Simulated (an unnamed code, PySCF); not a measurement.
C₂H₆AlFO, SMILES C[CH2][Al]([OH])[F]. Atoms are numbered in the order given.

```xyz
11

Al     0.1069     0.3163     0.3963
F      0.8624     0.3448     1.8868
C     -0.0958    -1.3483    -0.5870
C     -0.8094    -1.2436    -1.9440
H     -0.6218    -2.0601     0.0765
H      0.9141    -1.7825    -0.7098
H     -0.2787    -0.5664    -2.6322
H     -1.8319    -0.8474    -1.8371
H     -0.8872    -2.2245    -2.4427
O     -0.4804     1.7779    -0.2385
H     -0.4243     2.6431     0.1767
```

Geometry: B3LYP-D3(BJ)/def2-SVP. The values are those of a single conformer.

Two levels are set side by side: PBE-D3(BJ)/def2-SVP (unnamed code) and B3LYP-D3(BJ)/def2-SVP (unnamed code). Each level has its own optimised geometry; the coordinates shown are those of the second. Frequencies come from the Hessian of PySCF at each geometry. Differences are taken from unrounded values.

```tsv
quantity	B3LYP-D3(BJ)	PBE-D3(BJ)	PBE-D3(BJ) minus B3LYP-D3(BJ)
mean bond length (Å)	1.333	1.341	0.008
bond Al1–F2 (Å)	1.671	1.684	0.013
bond Al1–C3 (Å)	1.944	1.952	0.008
bond Al1–O10 (Å)	1.698	1.714	0.016
bond C3–C4 (Å)	1.537	1.537	0.000
bond C3–H5 (Å)	1.106	1.114	0.007
bond C3–H6 (Å)	1.106	1.114	0.007
bond C4–H7 (Å)	1.102	1.109	0.007
bond C4–H8 (Å)	1.102	1.109	0.007
bond C4–H9 (Å)	1.103	1.111	0.008
bond O10–H11 (Å)	0.961	0.970	0.009
highest harmonic wavenumber (cm⁻¹)	3923	3810	-112
mean harmonic wavenumber (cm⁻¹)	1310	1279	-32
zero-point energy (kcal/mol)	50.58	49.35	-1.23
```

GGA bonds tend to be longer and softer than those of functionals with exact exchange. Differences between two approximate levels are no errors against the true value.
